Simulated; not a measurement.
All-electron atom: Ac36+ in [Kr] 4d10 4f7 (the NIST ground configuration). Method: Dirac Kohn-Sham, exchange-only PBE, spin-unpolarised, spherical densities, finite nucleus; open shells fill j = l - 1/2 first; Fermi nuclear charge, rms radius 5.6697 fm; computed with a radial shooting solver on a logarithmic mesh with Libxc functionals.

Spin-orbit splittings of the eigenvalues, e(l+1/2) - e(l-1/2), with zeta = 2 splitting/(2l+1) and mean radii in bohr:

2p: occ. 6; splitting (eV) 3251; zeta (eV) 2167; <r> j=l-1/2 0.04832; <r> j=l+1/2 0.05813
3p: occ. 6; splitting (eV) 747.7; zeta (eV) 498.5; <r> j=l-1/2 0.1450; <r> j=l+1/2 0.1625
3d: occ. 10; splitting (eV) 154.6; zeta (eV) 61.82; <r> j=l-1/2 0.1404; <r> j=l+1/2 0.1455
4p: occ. 6; splitting (eV) 211.1; zeta (eV) 140.7; <r> j=l-1/2 0.3237; <r> j=l+1/2 0.3542
4d: occ. 10; splitting (eV) 41.40; zeta (eV) 16.56; <r> j=l-1/2 0.3463; <r> j=l+1/2 0.3549
4f: occ. 7; splitting (eV) 11.63; zeta (eV) 3.323; <r> j=l-1/2 0.3315; <r> j=l+1/2 0.3353

The calculation behind this took 0.1 s of wall time on one thread (processor not recorded).
